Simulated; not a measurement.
The fermium ion Fm2+, configuration [Rn] 5f12 (the NIST ground configuration).

Calculated with a radial shooting solver on a logarithmic mesh with Libxc functionals: scalar-relativistic Kohn-Sham, AM05, spin-polarised, spherical densities, finite nucleus; open shells are filled with parallel spins first (spin-orbit coupling, left out, can overturn this in heavy ions); Fermi nuclear charge, rms radius 5.89 fm (estimated from 0.836 A^(1/3) + 0.57 fm).

Energy parts (hartree):
part                       energy
total                 -34676.3703
kinetic                42354.2583
electron-nucleus      -89207.0184
Hartree                12711.0297
exchange-correlation    -534.6399

Orbitals (lengths in bohr, moments of r in powers of bohr; <r^-3> diverges for s and p1/2; r(90%) holds 90 % of the orbital's charge):
orbital  occ.  eigenvalue (hartree)       <r^4>   <1/r>  r(90%)  <r^-3>
1s up       1             -5235.962   1.242e-07   143.6  0.0225       -
1s down     1             -5235.962   1.242e-07   143.6  0.0225       -
2s up       1             -1012.287  0.00001626   33.92  0.0790       -
2s down     1             -1012.287  0.00001626   33.92  0.0790       -
2p up       3             -814.1655  0.00001626   26.91  0.0789   68260
2p down     3             -814.1649  0.00001626   26.91  0.0789   68260
3s up       1             -262.5809   0.0005720   12.39   0.192       -
3s down     1             -262.5707   0.0005720   12.39   0.192       -
3p up       3             -208.6166   0.0007316   10.45   0.204   17110
3p down     3             -208.6059   0.0007316   10.45   0.204   17120
3d up       5             -167.6171   0.0005721   9.592   0.193    1750
3d down     5             -167.6084   0.0005721   9.592   0.193    1750
4s up       1             -70.34488     0.01109   5.435   0.400       -
4s down     1             -70.33759     0.01109   5.434   0.400       -
4p up       3             -52.77473     0.01614   4.664   0.440    4703
4p down     3             -52.76804     0.01614   4.664   0.440    4703
4d up       5             -37.16474     0.01981   4.207   0.465   445.4
4d down     5             -37.15730     0.01980   4.207   0.464   445.4
4f up       7             -21.36648     0.02010   3.869   0.467   102.8
4f down     7             -21.35593     0.02008   3.869   0.467   102.8
5s up       1             -16.56588      0.1799   2.519   0.798       -
5s down     1             -16.53503      0.1795   2.521   0.798       -
5p up       3             -10.91747      0.3070   2.137   0.914    1219
5p down     3             -10.87964      0.3063   2.139   0.913    1222
5d up       5              -5.57224      0.5937   1.794    1.08   96.75
5d down     5              -5.52934      0.5933   1.795    1.08   96.96
5f up       7              -0.74359       5.012   1.218    1.78   11.46
5f down     5              -0.70318       5.404   1.211    1.80   11.34
6s up       1              -2.76411       4.418   1.062    1.78       -
6s down     1              -2.72676       4.479   1.059    1.79       -
6p up       3              -1.47199       12.27  0.8121    2.30   180.0
6p down     3              -1.44609       12.60  0.8068    2.32   176.8
6d up       0              -0.47857       108.7  0.4829    4.00   5.698
6d down     0              -0.46936       115.1  0.4757    4.06   5.444
7s up       0              -0.57131       192.4  0.3911    4.60       -
7s down     0              -0.56626       197.2  0.3885    4.63       -

The highest occupied level is 5f down at -19.135 eV. Spin moment in Bohr magnetons: 2. The density falls to 0.001 e/bohr^3 at r = 3.49 bohr. The spin density at the nucleus is -5.49 e/bohr^3 (1s 0.00, 2s -1.92, 3s -8.86, 4s 6.57, 5s -28.11, 6s 26.83).

The run behind this took 0.37 s of wall time on one thread of Arm Neoverse V2. The host was shared with other jobs, which can slow a run.
